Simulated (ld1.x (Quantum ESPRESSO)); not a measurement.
## Building the TM potential for Pm (PBE, scalar-relativistic).

ld1.x (Quantum ESPRESSO) 7.5 was run on this input:

```
&input
   title='Pm', zed=61., rel=1, dft='PBE', iswitch=3,
   config='[Xe] 4f4 5d1 6s2 6p0',
   nld=4, rlderiv=3.95, eminld=-4.0, emaxld=5.0, deld=0.02
 /
 &inputp
   pseudotype=2, tm=.true., lloc=0,
   nlcc=.true.,
   file_pseudopw='Pm.UPF', file_wfcaegen='ae.wfc', file_wfcncgen='nc.wfc', file_beta='beta', file_chi='chi'
 /
4
5P  2  1   6.00   0.00  2.20  2.20  0.0
5D  3  2   1.00   0.00  3.65  3.65  0.0
4F  4  3   4.00   0.00  1.55  1.55  0.0
6S  1  0   2.00   0.00  2.60  2.60  0.0
 &test
   configts(1)='4f4 5p6 5d1 6s2 6p0'
 /
```

Command:

```bash
ld1.x < Pm.in > Pm.out
```

Resulting log (shortened: banner, matrices, multipoles, cross overlaps and the repeated all-electron block are left out):

```
Program LD1 v.7.5
     --------------------------- All-electron run ----------------------------

     Pm
     scalar relativistic calculation

     atomic number is 61.00
     dft =PBE   lsd =0 sic =0 latt =0  beta=0.20 tr2=1.0E-14
     Exchange-correlation= PBE
                           (   1   4   3   4   0   0   0)
     mesh =1259 r(mesh) = 100.89962 a.u. xmin = -7.00 dx = 0.01250
     1 Ry =  13.60569312 eV, c = 137.03599908

     n l     nl                  e(Ry)          e(Ha)          e(eV)
     1 0     1S 1( 2.00)     -3309.6858     -1654.8429    -45030.5689
     2 0     2S 1( 2.00)      -538.5223      -269.2612     -7326.9696
     2 1     2P 1( 6.00)      -480.9335      -240.4668     -6543.4337
     3 0     3S 1( 2.00)      -117.8768       -58.9384     -1603.7952
     3 1     3P 1( 6.00)       -99.7975       -49.8988     -1357.8145
     4 0     4S 1( 2.00)       -23.8430       -11.9215      -324.4004
     4 1     4P 1( 6.00)       -17.8998        -8.9499      -243.5397
     3 2     3D 1(10.00)       -75.0258       -37.5129     -1020.7784
     5 0     5S 1( 2.00)        -3.3230        -1.6615       -45.2122
     5 1     5P 1( 6.00)        -1.8628        -0.9314       -25.3450
     4 2     4D 1(10.00)        -9.5039        -4.7520      -129.3075
     4 3     4F 1( 4.00)        -0.5497        -0.2749        -7.4792
     5 2     5D 1( 1.00)        -0.2085        -0.1042        -2.8366
     6 0     6S 1( 2.00)        -0.2889        -0.1445        -3.9313
     6 1     6P 1( 0.00)        -0.0984        -0.0492        -1.3388

     final scf error:  4.2E-15 reached in  30 iterations

     Etot =  -20040.960291 Ry,  -10020.480145 Ha, -272671.155609 eV

     Ekin =   21377.385604 Ry,   10688.692802 Ha,  290854.148303 eV
     Encl =  -48704.951213 Ry,  -24352.475606 Ha, -662664.619770 eV
     Eh   =    7743.191005 Ry,    3871.595502 Ha,  105351.480604 eV
     Exc  =    -456.585687 Ry,    -228.292844 Ha,   -6212.164745 eV

     normalization and overlap integrals

     s(1S/1S) =  1.000000  <r> =   0.0232  <r2> =    0.0007  r(max) =   0.0148
     s(2S/2S) =  1.000000  <r> =   0.0990  <r2> =    0.0116  r(max) =   0.0843
     s(2P/2P) =  1.000000  <r> =   0.0871  <r2> =    0.0093  r(max) =   0.0673
     s(3S/3S) =  1.000000  <r> =   0.2605  <r2> =    0.0775  r(max) =   0.2379
     s(3P/3P) =  1.000000  <r> =   0.2588  <r2> =    0.0776  r(max) =   0.2350
     s(4S/4S) =  1.000000  <r> =   0.5920  <r2> =    0.3953  r(max) =   0.5497
     s(4P/4P) =  1.000000  <r> =   0.6263  <r2> =    0.4460  r(max) =   0.5779
     s(3D/3D) =  1.000000  <r> =   0.2363  <r2> =    0.0657  r(max) =   0.1924
     s(5S/5S) =  1.000000  <r> =   1.4168  <r2> =    2.2563  r(max) =   1.2701
     s(5P/5P) =  1.000000  <r> =   1.6501  <r2> =    3.0906  r(max) =   1.4393
     s(4D/4D) =  1.000000  <r> =   0.6848  <r2> =    0.5437  r(max) =   0.6000
     s(4F/4F) =  1.000000  <r> =   0.9598  <r2> =    1.2156  r(max) =   0.6229
     s(5D/5D) =  1.000000  <r> =   2.8725  <r2> =   10.1134  r(max) =   2.0424
     s(6S/6S) =  1.000000  <r> =   4.1569  <r2> =   19.6114  r(max) =   3.5400
     s(6P/6P) =  1.000000  <r> =   5.7685  <r2> =   38.3161  r(max) =   4.7191

     ------------------------ End of All-electron run ------------------------

     --------------------- Generating NC pseudopotential ---------------------

      Generating local pot.: lloc=0, matching radius rcloc =   2.6000

      Computing core charge for nlcc:

       r > 1.00 : true rho core
       r < 1.00 : rho core = a sin(br)/r    a=  19.89  b=   2.63

      Integrated core pseudo-charge :  11.25

      Wfc   5P  rcut= 2.201  Using Troullier-Martins method

      Wfc   5D  rcut= 3.630  Using Troullier-Martins method

      Wfc   4F  rcut= 1.551  Using Troullier-Martins method

     ------------------- End of pseudopotential generation -------------------

     Computing logarithmic derivative in   3.93691
     Computing logarithmic derivative in   3.93691
     Computing the partial wave expansion
       no projector for channel:   0
     R is outside the sphere for l=    1 j= 0.00
     R is outside the sphere for l=    2 j= 0.00
     R is outside the sphere for l=    3 j= 0.00

     ---------------------- Testing the pseudopotential ----------------------

     Pm
     scalar relativistic calculation

     atomic number is 61.00   valence charge is 13.00
     dft =PBE   lsd =0 sic =0 latt =0  beta=0.20 tr2=1.0E-14
     mesh =1259 r(mesh) = 100.89962 xmin = -7.00 dx = 0.01250

     n l     nl             e AE (Ry)        e PS (Ry)    De AE-PS (Ry)
     4 3     4F   1( 4.00)       -0.54971       -0.54971       -0.00000
     2 1     5P   1( 6.00)       -1.86282       -1.86283        0.00000
     3 2     5D   1( 1.00)       -0.20848       -0.20848        0.00000
     1 0     6S   1( 2.00)       -0.28895       -0.28895       -0.00000
     3 1     6P   1( 0.00)       -0.09840       -0.08109       -0.01731  !

     eps = 2.5E-15  iter = 25

     Etot =  -20040.960291 Ry,  -10020.480145 Ha, -272671.155609 eV
     Etotps =  -118.178664 Ry,     -59.089332 Ha,   -1607.902632 eV

     Ekin =     104.599450 Ry,      52.299725 Ha,    1423.148013 eV
     Encl =    -154.612487 Ry,     -77.306244 Ha,   -2103.610056 eV
     Ehrt =      85.912878 Ry,      42.956439 Ha,    1168.904258 eV
     Ecxc =     -38.141750 Ry,     -19.070875 Ha,    -518.944950 eV
     (Ecc =     -20.181522 Ry,     -10.090761 Ha,    -274.583593 eV)
     Epseu=    -115.936754 Ry,     -57.968377 Ha,   -1577.399896 eV

     ---------------------- End of pseudopotential test ----------------------
```

Generation and configuration tests took about 2.9 s on one core of a shared server CPU.

Transferability test of the new file with ld1.x, input:

```
&input
   title='Pm', zed=61., rel=1, dft='PBE', iswitch=2,
   config='[Xe] 4f4 5d1 6s2 6p0'
 /
 &test
   file_pseudo='Pm.UPF', nconf=8,
   configts(1)='4f4 5p6 5d1 6s2 6p0',
   configts(2)='4f5 5p6 5d0 6s2 6p0',
   configts(3)='4f5 5p6 5d0 6s1 6p0',
   configts(4)='4f5 5p6 5d0 6s0 6p0',
   configts(5)='4f4 5p6 5d0 6s2 6p0',
   configts(6)='4f5 5p6 5d0.5 6s1.5 6p0',
   configts(7)='4f5 5p6 5d0 6s1 6p1',
   configts(8)='4f5 5p6 5d0 6s1.5 6p0'
 /
```

```bash
ld1.x < Pm.test.in > Pm.test.out
```

Pseudopotential blocks of its output, shortened (energy terms left out; the distinct warnings before each block abridged to one line each):

```
     ---------------------- Testing the pseudopotential ----------------------

     n l     nl             e AE (Ry)        e PS (Ry)    De AE-PS (Ry)
     4 3     4F   1( 4.00)       -0.54971       -0.54971       -0.00000
     2 1     5P   1( 6.00)       -1.86282       -1.86282        0.00000
     3 2     5D   1( 1.00)       -0.20848       -0.20848        0.00000
     1 0     6S   1( 2.00)       -0.28895       -0.28895       -0.00000
     3 1     6P   1( 0.00)       -0.09840       -0.08109       -0.01731  !

     eps = 8.8E-15  iter = 28

     Etot =  -20040.960291 Ry,  -10020.480145 Ha, -272671.155609 eV
     Etotps =  -118.178663 Ry,     -59.089331 Ha,   -1607.902619 eV

     ---------------------- End of pseudopotential test ----------------------

          BEWARE! Errors in PS-KS equations
     ---------------------- Testing the pseudopotential ----------------------

     n l     nl             e AE (Ry)        e PS (Ry)    De AE-PS (Ry)
     4 3     4F   1( 5.00)       -0.15819       -0.06694       -0.09125  !
     2 1     5P   1( 6.00)       -1.66629       -1.63643       -0.02986  !
     3 2     5D   1( 0.00)       -0.13249       -0.13469        0.00220
     1 0     6S   1( 2.00)       -0.26032       -0.26727        0.00695  !
     3 1     6P   1( 0.00)       -0.08965       -0.07734       -0.01232  !

     eps = 9.2E-15  iter = 21

     Etot =  -20041.139296 Ry,  -10020.569648 Ha, -272673.591103 eV
     Etotps =  -118.306899 Ry,     -59.153450 Ha,   -1609.647364 eV
     dEtot_ae =      -0.179006 Ry
     dEtot_ps =      -0.128236 Ry,   Delta E=      -0.050769 Ry

     ---------------------- End of pseudopotential test ----------------------

          ---------------------- Testing the pseudopotential ----------------------

     n l     nl             e AE (Ry)        e PS (Ry)    De AE-PS (Ry)
     4 3     4F   1( 5.00)       -0.59916       -0.49161       -0.10755  !
     2 1     5P   1( 6.00)       -2.11112       -2.07280       -0.03832  !
     3 2     5D   1( 0.00)       -0.53395       -0.53393       -0.00002
     1 0     6S   1( 1.00)       -0.61079       -0.61751        0.00672  !
     3 1     6P   1( 0.00)       -0.38764       -0.36399       -0.02366  !

     eps = 4.5E-15  iter = 18

     Etot =  -20040.707645 Ry,  -10020.353822 Ha, -272667.718180 eV
     Etotps =  -117.867966 Ry,     -58.933983 Ha,   -1603.675368 eV
     dEtot_ae =       0.252646 Ry
     dEtot_ps =       0.310697 Ry,   Delta E=      -0.058051 Ry

     ---------------------- End of pseudopotential test ----------------------

          BEWARE! Errors in PS-KS equations
     Warning: n=4, l=3 expected 0 nodes, found 1
     ---------------------- Testing the pseudopotential ----------------------

     n l     nl             e AE (Ry)        e PS (Ry)    De AE-PS (Ry)
     4 3     4F   1( 5.00)       -1.11651       -0.99140       -0.12511  !
     2 1     5P   1( 6.00)       -2.62929       -2.58014       -0.04914  !
     3 2     5D   1( 0.00)       -0.99993       -0.99448       -0.00545  !
     1 0     6S   1( 0.00)       -0.99884       -1.00310        0.00425
     3 1     6P   1( 0.00)       -0.71435       -0.67216       -0.04220  !

     eps = 4.0E-16  iter = 10

     Etot =  -20039.903542 Ry,  -10019.951771 Ha, -272656.777802 eV
     Etotps =  -117.058597 Ry,     -58.529299 Ha,   -1592.663354 eV
     dEtot_ae =       1.056749 Ry
     dEtot_ps =       1.120065 Ry,   Delta E=      -0.063316 Ry

     ---------------------- End of pseudopotential test ----------------------

          ---------------------- Testing the pseudopotential ----------------------

     n l     nl             e AE (Ry)        e PS (Ry)    De AE-PS (Ry)
     4 3     4F   1( 4.00)       -1.17081       -1.14335       -0.02746  !
     2 1     5P   1( 6.00)       -2.46864       -2.45316       -0.01548  !
     3 2     5D   1( 0.00)       -0.73773       -0.72748       -0.01024  !
     1 0     6S   1( 2.00)       -0.72188       -0.71760       -0.00428
     3 1     6P   1( 0.00)       -0.46059       -0.41664       -0.04395  !

     eps = 1.9E-15  iter = 12

     Etot =  -20040.497911 Ry,  -10020.248956 Ha, -272664.864612 eV
     Etotps =  -117.719845 Ry,     -58.859923 Ha,   -1601.660087 eV
     dEtot_ae =       0.462380 Ry
     dEtot_ps =       0.458818 Ry,   Delta E=       0.003562 Ry

     ---------------------- End of pseudopotential test ----------------------

          BEWARE! Errors in PS-KS equations
     ---------------------- Testing the pseudopotential ----------------------

     n l     nl             e AE (Ry)        e PS (Ry)    De AE-PS (Ry)
     4 3     4F   1( 5.00)       -0.11469       -0.02540       -0.08929  !
     2 1     5P   1( 6.00)       -1.62216       -1.59299       -0.02917  !
     3 2     5D   1( 0.50)       -0.10721       -0.11023        0.00301
     1 0     6S   1( 1.50)       -0.24412       -0.25246        0.00834  !
     3 1     6P   1( 0.00)       -0.08184       -0.07200       -0.00984  !

     eps = 4.2E-15  iter = 24

     Etot =  -20041.073058 Ry,  -10020.536529 Ha, -272672.689877 eV
     Etotps =  -118.238054 Ry,     -59.119027 Ha,   -1608.710677 eV
     dEtot_ae =      -0.112767 Ry
     dEtot_ps =      -0.059391 Ry,   Delta E=      -0.053375 Ry

     ---------------------- End of pseudopotential test ----------------------

          ---------------------- Testing the pseudopotential ----------------------

     n l     nl             e AE (Ry)        e PS (Ry)    De AE-PS (Ry)
     4 3     4F   1( 5.00)       -0.24844       -0.16370       -0.08474  !
     2 1     5P   1( 6.00)       -1.75910       -1.74176       -0.01734  !
     3 2     5D   1( 0.00)       -0.20158       -0.21657        0.01499  !
     1 0     6S   1( 1.00)       -0.31078       -0.32730        0.01651  !
     3 1     6P   1( 1.00)       -0.13099       -0.12469       -0.00630  !

     eps = 7.8E-15  iter = 20

     Etot =  -20040.964074 Ry,  -10020.482037 Ha, -272671.207083 eV
     Etotps =  -118.110532 Ry,     -59.055266 Ha,   -1606.975656 eV
     dEtot_ae =      -0.003783 Ry
     dEtot_ps =       0.068131 Ry,   Delta E=      -0.071914 Ry

     ---------------------- End of pseudopotential test ----------------------

          ---------------------- Testing the pseudopotential ----------------------

     n l     nl             e AE (Ry)        e PS (Ry)    De AE-PS (Ry)
     4 3     4F   1( 5.00)       -0.36809       -0.26882       -0.09927  !
     2 1     5P   1( 6.00)       -1.87832       -1.84448       -0.03384  !
     3 2     5D   1( 0.00)       -0.32406       -0.32555        0.00149
     1 0     6S   1( 1.50)       -0.42999       -0.43723        0.00725  !
     3 1     6P   1( 0.00)       -0.23267       -0.21518       -0.01749  !

     eps = 2.4E-15  iter = 15

     Etot =  -20040.967306 Ry,  -10020.483653 Ha, -272671.251053 eV
     Etotps =  -118.131267 Ry,     -59.065633 Ha,   -1607.257762 eV
     dEtot_ae =      -0.007015 Ry
     dEtot_ps =       0.047396 Ry,   Delta E=      -0.054411 Ry

     ---------------------- End of pseudopotential test ----------------------
```
